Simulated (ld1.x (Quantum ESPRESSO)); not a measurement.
Building the ultrasoft potential for Ce (Z = 58) (PBE, scalar-relativistic).

ld1.x (Quantum ESPRESSO) 7.5 was run on this input:

```
&input
   title='Ce', zed=58., rel=1, dft='PBE', iswitch=3,
   config='[Xe] 4f1 5d1 6s2 6p0',
   nld=4, rlderiv=3.40, eminld=-5.0, emaxld=5.0, deld=0.02
 /
 &inputp
   pseudotype=3, tm=.true., lloc=-2, rcloc=2.45,
   nlcc=.true., new_core_ps=.true., rcore=1.10,
   which_augfun='PSQ', rmatch_augfun=0.75,
   file_pseudopw='Ce.UPF', file_wfcaegen='ae.wfc', file_wfcncgen='nc.wfc', file_beta='beta', file_chi='chi', file_wfcusgen='us.wfc'
 /
8
5S  1  0   2.00   0.00  1.95  2.40  0.0
6S  2  0   2.00   0.00  1.95  2.40  0.0
5P  2  1   6.00   0.00  2.85  3.15  0.0
6P  3  1   0.00   0.00  2.85  3.15  0.0
5D  3  2   1.00   0.00  2.10  2.60  0.0
5D  3  2   0.00   0.60  2.10  2.60  0.0
4F  4  3   1.00   0.00  0.95  1.25  0.0
4F  4  3   0.00   0.30  0.95  1.25  0.0
 &test
   configts(1)='4f1 5s2 5p6 5d1 6s2 6p0'
 /
```

Command:

```bash
ld1.x < Ce.in > Ce.out
```

The program printed (shortened: banner, matrices, multipoles, cross overlaps and the repeated all-electron block are left out):

```
Program LD1 v.7.5
     --------------------------- All-electron run ----------------------------

     Ce
     scalar relativistic calculation

     atomic number is 58.00
     dft =PBE   lsd =0 sic =0 latt =0  beta=0.20 tr2=1.0E-14
     Exchange-correlation= PBE
                           (   1   4   3   4   0   0   0)
     mesh =1255 r(mesh) = 100.94310 a.u. xmin = -7.00 dx = 0.01250
     1 Ry =  13.60569312 eV, c = 137.03599908

     n l     nl                  e(Ry)          e(Ha)          e(eV)
     1 0     1S 1( 2.00)     -2959.8822     -1479.9411    -40271.2494
     2 0     2S 1( 2.00)      -473.9186      -236.9593     -6447.9906
     2 1     2P 1( 6.00)      -424.4245      -212.2122     -5774.5890
     3 0     3S 1( 2.00)      -102.0511       -51.0255     -1388.4756
     3 1     3P 1( 6.00)       -86.3125       -43.1563     -1174.3417
     4 0     4S 1( 2.00)       -20.6496       -10.3248      -280.9523
     4 1     4P 1( 6.00)       -15.5126        -7.7563      -211.0600
     3 2     3D 1(10.00)       -63.9638       -31.9819      -870.2723
     5 0     5S 1( 2.00)        -2.9833        -1.4916       -40.5896
     5 1     5P 1( 6.00)        -1.7070        -0.8535       -23.2249
     4 2     4D 1(10.00)        -8.1205        -4.0602      -110.4850
     4 3     4F 1( 1.00)        -0.3955        -0.1978        -5.3816
     5 2     5D 1( 1.00)        -0.2248        -0.1124        -3.0589
     6 0     6S 1( 2.00)        -0.2752        -0.1376        -3.7445
     6 1     6P 1( 0.00)        -0.0991        -0.0495        -1.3482

     final scf error:  9.3E-15 reached in  34 iterations

     Etot =  -17720.920199 Ry,   -8860.460100 Ha, -241105.402090 eV

     Ekin =   18783.408991 Ry,    9391.704496 Ha,  255561.298541 eV
     Encl =  -42926.196824 Ry,  -21463.098412 Ha, -584040.660919 eV
     Eh   =    6840.264268 Ry,    3420.132134 Ha,   93066.536514 eV
     Exc  =    -418.396635 Ry,    -209.198318 Ha,   -5692.576226 eV

     normalization and overlap integrals

     s(1S/1S) =  1.000000  <r> =   0.0246  <r2> =    0.0008  r(max) =   0.0158
     s(2S/2S) =  1.000000  <r> =   0.1052  <r2> =    0.0131  r(max) =   0.0887
     s(2P/2P) =  1.000000  <r> =   0.0924  <r2> =    0.0104  r(max) =   0.0717
     s(3S/3S) =  1.000000  <r> =   0.2786  <r2> =    0.0887  r(max) =   0.2534
     s(3P/3P) =  1.000000  <r> =   0.2767  <r2> =    0.0887  r(max) =   0.2502
     s(4S/4S) =  1.000000  <r> =   0.6373  <r2> =    0.4581  r(max) =   0.5928
     s(4P/4P) =  1.000000  <r> =   0.6748  <r2> =    0.5175  r(max) =   0.6154
     s(3D/3D) =  1.000000  <r> =   0.2536  <r2> =    0.0758  r(max) =   0.2049
     s(5S/5S) =  1.000000  <r> =   1.5175  <r2> =    2.5863  r(max) =   1.3697
     s(5P/5P) =  1.000000  <r> =   1.7596  <r2> =    3.5093  r(max) =   1.5520
     s(4D/4D) =  1.000000  <r> =   0.7442  <r2> =    0.6422  r(max) =   0.6551
     s(4F/4F) =  1.000000  <r> =   1.1051  <r2> =    1.6272  r(max) =   0.7061
     s(5D/5D) =  1.000000  <r> =   2.9518  <r2> =   10.5529  r(max) =   2.1480
     s(6S/6S) =  1.000000  <r> =   4.3478  <r2> =   21.4049  r(max) =   3.7231
     s(6P/6P) =  1.000000  <r> =   5.9220  <r2> =   40.2248  r(max) =   4.9016

     ------------------------ End of All-electron run ------------------------

     --------------------- Generating US pseudopotential ---------------------

      Generating local potential from pseudized AE potential:
      Matching radius rcloc =   2.4500
      Enforcing V''(0)=0 (lloc=-2)

      Local pseudo, rcloc= 2.434 Estimated cut-off energy=     5.44 Ry

      Computing core charge for nlcc:

       r > 1.11 : true rho core
      Core charge pseudized with two Bessel functions
      Integrated core pseudo-charge :  21.15
      Wfc-us  5S rcutus= 2.374  Estimated cut-off energy=     9.77 Ry
      Wfc-us  6S rcutus= 2.374  Estimated cut-off energy=    19.52 Ry
      Wfc-us  5P rcutus= 3.125  Estimated cut-off energy=     8.96 Ry
      Wfc-us  6P rcutus= 3.125  Estimated cut-off energy=    16.76 Ry
      Wfc-us  5D rcutus= 2.624  Estimated cut-off energy=    16.44 Ry
      Wfc-us  5D rcutus= 2.624  Estimated cut-off energy=    19.52 Ry
      Wfc-us  4F rcutus= 1.239  Estimated cut-off energy=   101.91 Ry
      Wfc-us  4F rcutus= 1.239  Estimated cut-off energy=   106.11 Ry

     Q pseudized with Bessel functions
     Expected ecutrho=     942.7416 due to l1=  3   l2=  3

     ------------------- End of pseudopotential generation -------------------

     Computing logarithmic derivative in   3.38999
     Computing logarithmic derivative in   3.38999
     Computing the partial wave expansion
     R is outside the sphere for l=    0 j= 0.00
     R is outside the sphere for l=    0 j= 0.00
     R is outside the sphere for l=    1 j= 0.00
     R is outside the sphere for l=    1 j= 0.00
     R is outside the sphere for l=    2 j= 0.00
     R is outside the sphere for l=    2 j= 0.00
     R is outside the sphere for l=    3 j= 0.00
     R is outside the sphere for l=    3 j= 0.00

     ---------------------- Testing the pseudopotential ----------------------

     Ce
     scalar relativistic calculation

     atomic number is 58.00   valence charge is 12.00
     dft =PBE   lsd =0 sic =0 latt =0  beta=0.20 tr2=1.0E-14
     mesh =1255 r(mesh) = 100.94310 xmin = -7.00 dx = 0.01250

     n l     nl             e AE (Ry)        e PS (Ry)    De AE-PS (Ry)
     4 3     4F   1( 1.00)       -0.39554       -0.39548       -0.00006
     1 0     5S   1( 2.00)       -2.98328       -2.98324       -0.00004
     2 1     5P   1( 6.00)       -1.70700       -1.70696       -0.00003
     3 2     5D   1( 1.00)       -0.22482       -0.22481       -0.00001
     2 0     6S   1( 2.00)       -0.27522       -0.27521       -0.00001
     3 1     6P   1( 0.00)       -0.09909       -0.09910        0.00001

     eps = 9.3E-15  iter =  5

     Etot =  -17720.920199 Ry,   -8860.460100 Ha, -241105.402090 eV
     Etotps =  -137.674380 Ry,     -68.837190 Ha,   -1873.155359 eV

     Ekin =      23.617074 Ry,      11.808537 Ha,     321.326662 eV
     Encl =    -141.587851 Ry,     -70.793926 Ha,   -1926.400855 eV
     Ehrt =      63.100778 Ry,      31.550389 Ha,     858.529822 eV
     Ecxc =     -73.376513 Ry,     -36.688256 Ha,    -998.338312 eV
     (Ecc =     -59.378789 Ry,     -29.689395 Ha,    -807.889583 eV)
     Epseu=      -9.427868 Ry,      -4.713934 Ha,    -128.272676 eV

     ---------------------- End of pseudopotential test ----------------------
```

Generation and configuration tests took about 4.3 s on one core of a shared server CPU.
